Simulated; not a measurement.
Co, configuration [Ar] 3d5 4s2 4p2 (not the ground configuration). Method: Dirac Kohn-Sham, exchange-only LDA, spin-unpolarised, spherical densities, finite nucleus; open shells fill j = l - 1/2 first; Fermi nuclear charge, rms radius 3.7875 fm; computed with a radial shooting solver on a logarithmic mesh with Libxc functionals.

Radial electron density D(r) = 4 pi r^2 rho(r):

```
   r/bohr * D(r) (the largest magnitude, 36.7, reaches the edge; | marks zero)
  0.00299 | *
 0.003509 |  *
 0.004118 |   *
 0.004833 |    *
 0.005671 |     *
 0.006602 |       *
 0.007747 |          *
 0.009092 |             *
  0.01067 |                *
  0.01252 |                    *
  0.01458 |                         *
   0.0171 |                              *
  0.02007 |                                   *
  0.02356 |                                        *
  0.02742 |                                            *
  0.03218 |                                               *
  0.03776 |                                                *
  0.04432 |                                                *
  0.05201 |                                             *
  0.06054 |                                          *
  0.07105 |                                       *
  0.08338 |                                      *
  0.09784 |                                       *
   0.1148 |                                           *
   0.1337 |                                                *
   0.1569 |                                                     *
   0.1841 |                                                      *
    0.216 |                                                  *
   0.2535 |                                          *
   0.2951 |                                *
   0.3463 |                        *
   0.4064 |                    *
   0.4769 |                      *
   0.5597 |                         *
   0.6516 |                          *
   0.7646 |                        *
   0.8973 |                   *
    1.053 |            *
    1.236 |       *
    1.439 |    *
    1.688 |   *
    1.981 |  *
    2.325 |  *
    2.728 | *
    3.176 | *
    3.727 |*
    4.374 |*
    5.133 *
    5.975 *
    7.012 *
    8.229 *
    9.656 *
    11.33 *
```

D(r) has 3 maxima, at r = 0.0393, 0.178, 0.646 bohr, and minima at 0.0854, 0.416 bohr, inside which lie 2.12, 10.67 electrons.

Time and hardware: the run behind this needed 0.15 s (wall time) on one thread of Arm Neoverse N1. The host was shared with other jobs, which can slow a run.
